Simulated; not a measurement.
`CCC(C)(CC(C)(C)C(=O)OC)C(=O)OC` with charge -1. Charge -1, multiplicity 2. Geometry PBE-D4/def2-SVP, that of the neutral singlet.

```xyz
38

C    -0.737    1.719   -2.604
C     0.307    2.113   -1.560
C     0.387    1.261   -0.243
C     1.572    1.808    0.569
C     0.515   -0.234   -0.635
C     0.812   -1.321    0.448
C     2.285   -1.351    0.891
C    -0.118   -1.202    1.674
C     0.530   -2.666   -0.251
O     1.366   -3.498   -0.553
O    -0.792   -2.825   -0.517
C    -1.143   -4.038   -1.190
C    -0.954    1.477    0.470
O    -2.007    0.952    0.152
O    -0.867    2.382    1.479
C    -2.102    2.673    2.144
H    -1.758    1.697   -2.177
H    -0.536    0.719   -3.038
H    -0.729    2.446   -3.441
H     0.150    3.171   -1.256
H     1.322    2.079   -2.014
H     1.503    2.909    0.664
H     1.611    1.396    1.594
H     2.525    1.564    0.058
H     1.306   -0.312   -1.412
H    -0.441   -0.509   -1.119
H     2.964   -1.393    0.018
H     2.483   -2.255    1.499
H     2.544   -0.466    1.498
H     0.065   -2.038    2.380
H     0.078   -0.260    2.225
H    -1.182   -1.218    1.378
H    -0.653   -4.096   -2.183
H    -2.242   -4.019   -1.303
H    -0.828   -4.923   -0.600
H    -1.867    3.438    2.906
H    -2.513    1.763    2.625
H    -2.857    3.055    1.428
```

Single mean-field runs in def2-TZVP are fitted with def2-universal-jkfit. At PBE-D4/def2-TZVP, B97M-V/def2-TZVP, PBE0-D4/def2-TZVP the highest occupied level of the charge -1 doublet lies above zero (up to 3.17 eV). By energy differences it is unbound by 1.09 eV (vertical, against the charge 0 singlet, at PBE-D4/def2-TZVP) and held by the finite basis.

Q: Estimate the α-spin orbital energies around the gap (eV) with PBE-D4/def2-TZVP, B97M-V/def2-TZVP, PBE0-D4/def2-TZVP.

A: 
| orbital | PBE-D4/def2-TZVP | B97M-V/def2-TZVP | PBE0-D4/def2-TZVP |
| --- | --- | --- | --- |
| HOMO−5 | -3.57 | -4.12 | -4.89 |
| HOMO−4 | -2.99 | -3.62 | -4.55 |
| HOMO−3 | -2.98 | -3.61 | -4.37 |
| HOMO−2 | -1.82 | -2.52 | -3.30 |
| HOMO−1 | -1.77 | -2.43 | -3.12 |
| HOMO | 3.17 | 3.05 | 2.93 |
| LUMO | 3.32 | 3.23 | 3.92 |
| LUMO+1 | 3.45 | 3.36 | 4.25 |
| LUMO+2 | 3.80 | 3.76 | 4.63 |
| LUMO+3 | 3.92 | 3.88 | 4.75 |
| LUMO+4 | 4.01 | 4.00 | 4.82 |
| LUMO+5 | 4.33 | 4.33 | 5.20 |
| β HOMO | -1.72 | -2.36 | -3.04 |
| β LUMO | 3.43 | 3.45 | 4.24 |

Wall-clock times with 38 atoms in the input: PBE-D4/def2-TZVP single point, 6 s; PBE0-D4/def2-TZVP single point, 6.5 s; B97M-V/def2-TZVP single point, 12 s. They ran on one NVIDIA H100 GPU, with 2 threads of AMD EPYC 7R13. Launch command: `dft run in.yaml --threads 2 --pin off --events-out ev --progress --plain --max-ram 22528MiB --backend cuda --devices 0, --max-vram 18GiB`. Each time covers all that its run computed. The hosts and some GPUs were shared with other jobs. The program was a development build.
